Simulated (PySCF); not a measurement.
Labels have come off several samples. The candidates:

A. SMILES C1=C[C@@H]2C(C)=CC[C@H]12
B. SMILES O[C@H]1C=CCOC1
C. SMILES c1ncon1

Spectrum 1. 13C{1H} NMR (computed): δ 171.7 (CH), 162.5 (CH).

Spectrum 2. 13C{1H} NMR (computed): δ 154.2 (CH), 150.7 (C), 149.9 (CH), 132.1 (CH), 61.3 (CH), 48.0 (CH), 36.0 (CH2), 18.4 (CH3).

Spectrum 3. 13C{1H} NMR (computed): δ 137.3 (CH), 136.6 (CH), 74.8 (CH2), 70.0 (CH2), 65.3 (CH).

Theoretical values (PySCF 2.14.0 with density-fitted response routines): shieldings: GIAO PBE0/pcSseg-1, B3LYP/pcJ-1 coupling constants, geometry: GFN2-xTB. Fast rotation and ring inversion assumed for equivalent nuclei, isolated molecule, non-relativistic, a single conformation.

Referencing at the same level of theory: 13C (σref 186.93) vs TMS. Shifts are as computed. Against solution values, carbons near 30 ppm lie about +3 ppm off and those near 130 ppm about +5 ppm. Of 1211 compounds with measured shifts, 218 miss one by over three times the rms of a fit or turn the order of signals round; such compounds aren't used in these exercises.

Which spectrum belongs to which compound?

Answers

1–C, 2–A, 3–B.

- Spectrum 1 (C): 2 13C signals; δC 171.7 is an aromatic CH between two ring heteroatoms; δC 162.5 is an aromatic CH between two ring heteroatoms.
- Spectrum 2 (A): 8 13C signals; δC 154.2 is an alkene CH; δC 150.7 is a fully substituted alkene carbon.
- Spectrum 3 (B): 5 13C signals; δC 137.3 is an alkene CH; δC 136.6 is an alkene CH.

Wall time of the runs: B3LYP/pcJ-1 indirect spin-spin coupling (7 atoms), 14 s; PBE0/pcSseg-1 NMR shielding (3 runs, 7 to 18 atoms), 5.3 to 42 s each. They ran on one thread of Arm Neoverse N1 (where recorded). This isn't a like-for-like benchmark. Some hosts were shared with other jobs.
